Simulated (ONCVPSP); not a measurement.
Ho: ONCV pseudisation with PBE, fully relativistic reference atom.

Ho (Z = 67), optimised norm-conserving Vanderbilt (ONCV), made with ONCVPSP 4.0.1 (PBE, fully relativistic). Core [Xe], reference 4f11 (charge +2). Waves: s scattering state at 0.06 Ha: rc 1.70 bohr, ncon 5, nbas 10, qcut 3.2 1/bohr, 2 projectors, debl 3.7 Ha; p scattering state at 0.03 Ha: rc 2.00 bohr, ncon 4, nbas 7, qcut 3.7 1/bohr, 1 projector; d scattering state at 0.28 Ha: rc 0.90 bohr, ncon 4, nbas 9, qcut 12 1/bohr, 2 projectors, debl 1.5 Ha; 4f: rc 0.85 bohr, ncon 4, nbas 9, qcut 17.1 1/bohr, local. Local part: the f channel. Core correction: Teter function, fcfact 5.75, rcfact 1.4.

Open shells are filled in proportion to 2j + 1.

(1) Does this generation succeed?

Results:

(1) No. ONCVPSP 4.0.1 stopped with "ERROR pspot: first pseudo wave function has node, program will stop": the optimised pseudo-wave of the first projector has a node, so the radial equation cannot be inverted for a potential. It happened in the s channel.

Timing: the ONCVPSP run behind this lasted 0.7 s of wall time on one thread (processor not recorded).
